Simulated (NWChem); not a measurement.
```
      SMILES  formula       geometry optimised at
-  ---------  -------  --------------------------
A     N[Se]N   N2H4Se         PBE-D3(BJ)/def2-SVP
B        CSB    CH5BS  B3LYP/6-31G* (spherical d)
C  [F][AlH2]    AlH2F         PBE-D3(BJ)/def2-SVP
D  [BeH][OH]    BeH2O               PBE0/def2-SVP
```

Question: Rank by lowest singlet excitation energy, lowest first, as NWChem gives it at PBE/aug-cc-pVDZ, TDA. Flexible species stand in one conformer each, which need not be the lowest.

Answer: A (4.22 eV), C (5.32 eV), B (5.60 eV), D (7.00 eV)
